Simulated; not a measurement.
**One elementary step**

Start structure (CH₅AlClN, closed shell), relaxed at PBE0-D4/def2-TZVP:

Al1  (-1.056, 0.442, -1.143)
N2  (-0.210, -0.572, 0.017)
C3  (0.882, -0.240, 0.908)
H4  (-2.228, -0.123, -2.023)
Cl5  (-0.440, 2.443, -1.314)
H6  (-0.497, -1.536, 0.109)
H7  (1.160, 0.808, 0.778)
H8  (0.613, -0.380, 1.961)
H9  (1.776, -0.842, 0.707)
(Å)

The step: CH₅AlClN ([CH3][NH][AlH][Cl]) → CH₅N ([CH3][NH2]) + AlCl (still joined by a long Al–N bond); bonds formed: N2–H4; bonds broken: Al1–H4; bonds weakened to dative contacts: Al1–N2. Computed with an electronic-structure code (basis: def2-TZVPP and def2-QZVPP); correlated methods freeze the cores. Extrapolation: Hartree–Fock as exp(−7.88 √X), correlation as X^−2.97. Energies below are by CCSD(T) at an estimated basis limit (MP2 extrapolated from triple and quadruple zeta, plus CCSD(T) − MP2 in triple zeta).

(1) What are the electronic barrier and the energy of the step, from the start structure to the end structure? (To be estimated.)

The T1 diagnostic stays at or below 0.015. The restricted Hartree–Fock reference is unstable towards an unrestricted one at one or more of these structures. A large double-excitation amplitude points to some diradical character; no triplet was computed.

Answers

(1) By the calculation: Barrier 2.772 eV; step energy 0.935 eV (uphill); reverse barrier, their difference, 1.837 eV. Barrier and step energy count from the start structure, the reverse barrier from the end structure.

The saddle point: One imaginary mode of 1337i cm⁻¹.
| pair | start (Å) | saddle (Å) | end (Å) |
| --- | --- | --- | --- |
| N2–H4 | 2.90 | 1.53 | 1.02 |
| Al1–N2 | 1.76 | 1.88 | 2.22 |
| Al1–H4 | 1.57 | 1.70 | 2.68 |

Zero-point energy (harmonic, PBE0-D4): ZPE is 1.716 eV at the start and 1.659 eV at the saddle, so the barrier goes from 2.772 to 2.715 eV.

First-order rate constant out of the start structure at 898 K by transition-state theory, with harmonic vibrational free energies alone and no tunnelling: ΔA‡ = 2.744 eV, so k = (kB T/h) exp(−ΔA‡/kB T) ≈ 10^-2 s⁻¹ (an order of magnitude at best: rotation, the number of equivalent paths and anharmonicity are left out).

Labels in which every atom is bracketed show which atoms are joined, not bond orders.

For scale, one of the runs: CCSD(T)/def2-TZVPP, 216 basis functions, launched by `dft run in.yaml --threads 4 --pin off --events-out ev --progress --plain --max-ram 9574MiB`. Time: 74 s of wall clock on 4 CPU threads of an Intel Xeon; the host was shared. Peak host memory: 3 GiB.
